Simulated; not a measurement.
Isomers of C2H6BN, relaxed with PBE0-D4/def2-TZVP; electronic energies, one conformer each and not always the lowest. Functionals use def2-TZVPP; CBS adds triple-zeta CCSD(T) − MP2 to the MP2 limit of def2-TZVPP and def2-QZVPP.

Problem. Order them by energy at frozen-core CCSD(T)/CBS, lowest first. (An estimate is asked.)
A. `B/C=N/C`
B. `BNC=C`
C. `CB1CN1`
D. `[BH3-][N+]#CC`
E. `B1CCN1`
F. `BN=CC`
G. `CC1BN1`

Solution. B (0.0 kcal/mol), E (1.5 kcal/mol), F (5.8 kcal/mol), C (12.8 kcal/mol), G (22.8 kcal/mol), D (24.1 kcal/mol), A (41.9 kcal/mol).

Problem. How do r2SCAN-D4, B3LYP-D4, PBE-D4, B2PLYP place them (kcal/mol, against `BNC=C`)? (An estimate is asked.)

Solution. Computed: 
| isomer | r2SCAN-D4 | B3LYP-D4 | PBE-D4 | B2PLYP |
| --- | --- | --- | --- | --- |
| `B/C=N/C` | 43.0 | 42.2 | 42.2 | 41.9 |
| `CB1CN1` | 10.9 | 14.5 | 9.9 | 13.7 |
| `CC1BN1` | 21.8 | 25.0 | 20.5 | 24.2 |
| `[BH3-][N+]#CC` | 21.9 | 23.1 | 20.3 | 21.7 |
| `B1CCN1` | 2.1 | 5.2 | 0.7 | 3.8 |
| `BN=CC` | 3.2 | 3.7 | 2.2 | 4.4 |

B3LYP here is the variant with VWN-RPA as its local correlation; programs differ in this.

Wall-clock times of runs on species here (10 atoms): PBE0-D4/def2-TZVPP single point (7 runs), 1.3 to 3.4 s each; PBE0-D4/def2-TZVP vibrational analysis (7 runs), 56 s to 3.8 min each. They ran on 2 to 4 threads of various AMD EPYC and Arm Neoverse processors (where recorded). Some hosts were shared, so the times are rough. The program was a development build.
